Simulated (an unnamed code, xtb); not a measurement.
PBE against B3LYP (VWN5)-D3(BJ) for GeO2, multiplicity 1. Each level is taken at its own relaxed geometries (xtb for GFN-FF, GFN1-xTB, GFN2-xTB; the unnamed code for the rest; where no basis is named, def2-TZVP; DFT functionals carry a dispersion term only where D3 is named).

The structure compared is the lowest at B3LYP (VWN5)-D3(BJ) among those that both levels reach and that pass the checks made (modes over 15 cm⁻¹, clear bonding, no singlet with degenerate open orbitals and, where defined, T1 under 0.022 for singlets or 0.03 for open shells and <S²> within 0.1 of the pure value). Its geometry at B3LYP (VWN5)-D3(BJ):

```xyz
3

Ge     0.0000     0.0000     0.0000
O      1.6244     0.0000     0.0000
O     -1.6244     0.0000     0.0000
```
Charge 0, spin multiplicity 1.

```tsv
quantity	GFN-FF	GFN1-xTB	GFN2-xTB	BLYP/6-31G*	HF/STO-3G	PBE	B3LYP (VWN5)-D3(BJ)	PBE − B3LYP (VWN5)-D3(BJ)
mean O–Ge bond (Å)	1.632	1.589	1.568	1.655	1.526	1.637	1.624	+0.012
highest mode (cm⁻¹)	-	1022	1023	995	942	1044	1070	-26
harmonic zero-point energy (kcal/mol)	-	3.18	3.17	3.06	2.56	3.30	3.39	-0.10
```

A dash: that level gave no like point that passes the checks, or, for GFN-FF, its modes and saddle points are not compared.

The ab initio and DFT runs are restricted. Only some starts were tried; other isomers or loose complexes may lie lower. Modes are matched by rank, not by symmetry. CCSD(T) was run as well, but none of its ends passes the checks.

B3LYP (VWN5)-D3(BJ) is itself an approximate functional, so these are differences between two approximations. Differences are taken before rounding.
GFN-FF builds its bonding topology from the geometry at which each relaxation starts.
Bonds are judged by distance (1.2 times the sum of covalent radii, 1.32 for bridging hydrogen, 1.5 where pieces are held stiffly; atoms across a flat four-ring of two O, N, S or halogen bridges, and doubly bridged s-block atoms, are not joined).
